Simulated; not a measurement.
Reactions of `[SiH3]NB[SeH]`.

Calculated with an electronic-structure code (gas phase, PBE0-D4/def2-TZVP geometries, no zero-point term in ΔE). CCSD(T)/CBS adds triple-zeta CCSD(T) − MP2 to the extrapolated MP2 energy (def2 sets, frozen cores). This one scheme is used for every species, atoms too. Functionals use def2-TZVPP. No spin–orbit coupling; open shells (•) take unrestricted orbitals. Spin–orbit coupling would lower the free atoms: a little for B, Si; clearly for Se. For Se outer-core shells are correlated without core-valence functions, so the limit isn't a true one: a few kJ/mol of doubt a bond, and 10 to 20 or more in all where bonds break to atoms. Scalar relativity is left out up to krypton. Each species was taken in one conformer, which may not be the lowest.

| reaction | CCSD(T)/CBS(def2) (kJ/mol) |
| --- | --- |
| `[SiH3]NB[SeH]` + `C=N` → `C=NB[SeH]` + `N[SiH3]` | 33 |
| `[SiH3]NB[SeH]` + NH₃ → `NB[SeH]` + `N[SiH3]` | ? |
| `[SiH3]NB[SeH]` + CH₄ → `CBN[SiH3]` + H₂Se | 72 |
| `[SiH3]NB[SeH]` + `CC[SiH3]` → `CC[SiH2][SeH]` + `BN[SiH3]` | ? |
| `[SiH3]NB[SeH]` + `COB(O)S` → `COB(S)O[SiH3]` + `NB[SeH]` | ? |
| `[SiH3]NB[SeH]` + HCl → `ClB[SeH]` + `N[SiH3]` | 33 |
| `[SiH3]NB[SeH]` + `O[SiH2]N[SiH3]` → `[SiH3]N[SiH2]O[SiH3]` + `NB[SeH]` | -62 |
| `[SiH3]NB[SeH]` → B• + 6 H• + N• + Se• + Si• | 3298 |
| `[SiH3]NB[SeH]` + `O=C[SiH](O)Cl` → `O=C[SiH](Cl)O[SiH3]` + `NB[SeH]` | -60 |
| `[SiH3]NB[SeH]` + `OPO` → `OP(O)[SeH]` + `BN[SiH3]` | 39 |

Problem. Fill in the missing values. (Estimate.)

Solution. The program gave: `[SiH3]NB[SeH]` + NH₃ → `NB[SeH]` + `N[SiH3]`: +2.8 kJ/mol; `[SiH3]NB[SeH]` + `CC[SiH3]` → `CC[SiH2][SeH]` + `BN[SiH3]`: -2.1 kJ/mol; `[SiH3]NB[SeH]` + `COB(O)S` → `COB(S)O[SiH3]` + `NB[SeH]`: -42.9 kJ/mol.

Largest T1 diagnostic: 0.014, for B•.

Wall times of runs on species here (2 to 14 atoms): PBE0-D4/def2-TZVPP single point (22 runs), 0.2 to 5.5 s each on 2 to 4 threads, plus one NVIDIA H100 GPU for 2 of the runs; PBE0-D4/def2-TZVP vibrational analysis (16 runs), 1.5 s to 3.4 min each on 2 to 4 threads. They ran on various AMD EPYC, Arm Neoverse and Intel Xeon processors (where recorded). Some hosts and some GPUs were shared with other jobs. The program was a development build.
